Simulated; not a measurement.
A set of 12 reactions (redistribution), with CCSD(T)/CBS values in kJ/mol:

| reaction | ΔE |
| --- | --- |
| `B[SiH](C)CC` + `C=C(F)BO` → `BC(=C)BO` + `CC[SiH](C)F` | -262.7 |
| `S[SiH](S)Cl` + `[SiH3][O][Mg][SH]` → `[SiH3]O[SiH](S)Cl` + `[SH][Mg][SH]` | -38.5 |
| `C[Si]([SiH3])(Cl)Cl` + `CC[SiH](F)[SiH3]` → `F[SiH]([SiH3])C[SiH3]` + `C[Si](C)(Cl)Cl` | -71.2 |
| `[SiH3]NBS` + `CCOBO` → `CCOBS` + `OBN[SiH3]` | 8.0 |
| `[BH2][SnH2][SiH2][SiH3]` + `B[Se]CF` → `B[Se][SiH2][SiH3]` + `[BH2][SnH2][CH2]F` | -23.4 |
| `[BH2][SnH2][C]#C` + `FC[SiH]1CC1` → `BC[SiH]1CC1` + `C#[C][SnH2][F]` | -206.7 |
| `[AlH2][SiH]1C[SiH2]1` + `NCN[SiH2]N` → `N[SiH2]N[CH2][AlH2]` + `N[SiH]1C[SiH2]1` | -22.3 |
| `F[SiH2]C[TeH]` + `C[SiH](N)CN` → `C[SiH](N)[TeH]` + `NCC[SiH2]F` | -64.4 |
| `NB(S)Br` + `[CH3][GeH]([OH])[F]` → `CB(N)Br` + `[OH][GeH]([F])[SH]` | 0.4 |
| `O=C=NB(F)Cl` + `C[SiH](Cl)CCl` → `FB(Cl)CCl` + `C[SiH](Cl)N=C=O` | -0.8 |
| `N#[C][Sn]([F])([F])[F]` + `C[S][ZnH]` → `N#[C][SnH]([F])[F]` + `C[S][Zn][F]` | -46.4 |
| `CBC1=CB1` + `O[CH2][GaH2]` → `CB[CH2][GaH2]` + `OC1=CB1` | -62.7 |

Gas-phase electronic energies from the program, PBE0-D4/def2-TZVP geometries. CCSD(T)/CBS adds triple-zeta CCSD(T) − MP2 to the extrapolated MP2 energy (def2 sets, frozen cores). DFT in def2-TZVPP. def2 core potentials past Kr. For Br, Ga, Ge, Mg, Se, Sn, Te outer-core shells are correlated without core-valence functions, which leaves a few kJ/mol of doubt a bond. Scalar relativity is left out up to krypton. One conformer a species, not always the lowest.

**Question.** Give the mean, mean absolute and largest difference (level minus CCSD(T)/CBS, kJ/mol) for: r2SCAN-D4, ωB97X-V, ωB97M-V, B2PLYP, PBE, PBE0, HF/def2-TZVPP, SCS-MP2/def2-TZVPP, CCSD(T)/def2-TZVPP, HF/def2-QZVPP, MP2/def2-QZVPP, SCS-MP2/def2-QZVPP, HF/CBS(def2), CCSD/CBS(def2). (Estimate.)

**Answer.** The program gave:
| level | mean | mean absolute | largest |
| --- | --- | --- | --- |
| r2SCAN-D4 | 1.6 | 5.5 | 13.4 |
| ωB97X-V | 1.1 | 4.3 | 14.1 |
| ωB97M-V | -0.6 | 3.4 | -6.6 |
| B2PLYP | 0.0 | 2.8 | -7.7 |
| PBE | 7.7 | 9.7 | 31.1 |
| PBE0 | 4.1 | 7.1 | 19.6 |
| HF/def2-TZVPP | -5.6 | 12.3 | -37.0 |
| SCS-MP2/def2-TZVPP | -1.3 | 2.9 | -9.1 |
| CCSD(T)/def2-TZVPP | 1.7 | 3.1 | 8.5 |
| HF/def2-QZVPP | -6.5 | 12.5 | -39.1 |
| MP2/def2-QZVPP | -3.8 | 4.7 | -15.9 |
| SCS-MP2/def2-QZVPP | -2.6 | 3.2 | -13.1 |
| HF/CBS(def2) | -6.7 | 12.5 | -39.4 |
| CCSD/CBS(def2) | -1.2 | 2.5 | -9.2 |

The largest T1 diagnostic in the set is 0.015, for `C[S][Zn][F]` (customary mark 0.02).

CCSD(T)/CBS is a level of theory with its own doubt, and the functionals carry their triple-zeta basis error, so these figures describe this set and don't rank the functionals.

Wall times of runs on species here (5 to 16 atoms): PBE0-D4/def2-TZVPP single point (48 runs), 1.1 to 9 s each on 2 to 4 threads, plus one NVIDIA H100 GPU for one of the runs; B97M-V/def2-TZVPP single point (33 runs), 3 to 21 s each on 2 to 4 threads; MP2/def2-QZVPP single point (43 runs), 3.8 to 61 s each on 2 to 4 threads, plus one NVIDIA H100 GPU for one of the runs; CCSD(T)/def2-TZVPP single point (46 runs), 6.5 s to 16 min each on 2 to 4 threads, plus one NVIDIA H100 GPU for 2 of the runs. They ran on various AMD EPYC, Arm Neoverse and Intel Xeon processors (where recorded). Some hosts and some GPUs were shared, so the times are rough. The program was a development build.
